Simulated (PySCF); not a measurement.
## Identify the compound

The spectra below were simulated for a compound C$_{6}$HF$_{5}$.

¹H NMR (600 MHz, computed): δ 6.87 (m, 1H).

¹³C{¹H} NMR (computed): δ 156.0, 152.2, 146.7, 105.1.

Calculated, not measured (PySCF 2.14): geometry: PBE0-D3(BJ)/def2-TZVP, shielding tensors at B97-2/pcSseg-2 (GIAO). Single conformer, one averaged value for each set of equivalent atoms, no relativistic terms, no solvent.

Chemical shifts δ = σref − σ; ¹H (31.64 ppm) and ¹³C (185.38 ppm) vs TMS, all at this level.

Question: What is the structure?

Answer: 
1. The formula gives 4 degrees of unsaturation (1 ring in the answer).
2. 4 carbon signals for 6 carbons: some carbons are equivalent by symmetry or fast rotation.
3. Carbon types of the structure: 5 × C, 1 × CH, which accounts for all hydrogens.
4. δC 156.0, 152.2, 146.7: aromatic carbon bearing fluorine; σ withdrawal by the attached heteroatom moves it downfield of the ring CH carbons.
5. δC 105.1: aromatic CH.
6. δH 6.87: hydrogen on an aromatic CH; the ring current deshields protons in the ring plane.

The compound is C6HF5 (F-2,6) (SMILES Fc1cc(F)c(F)c(F)c1F).

The shifts were computed for this structure.

Splittings by ¹⁹F in the carbon and heteronuclear signals aren't shown, as no couplings were computed. Shifts are as computed. Against solution values, carbons near 30 ppm lie about +3 ppm off and those near 130 ppm about +7 ppm. Of 1211 compounds with measured shifts, 218 miss one by over three times the rms of a fit or turn the order of signals round; such compounds aren't used in these exercises.

The B97-2/pcSseg-2 NMR shielding run behind this (12 atoms in its input) took 2.7 min on 2 threads of Intel Xeon at 2.5 GHz, with a peak memory of 2.8 GiB. The host was shared with other jobs, which can slow a run.
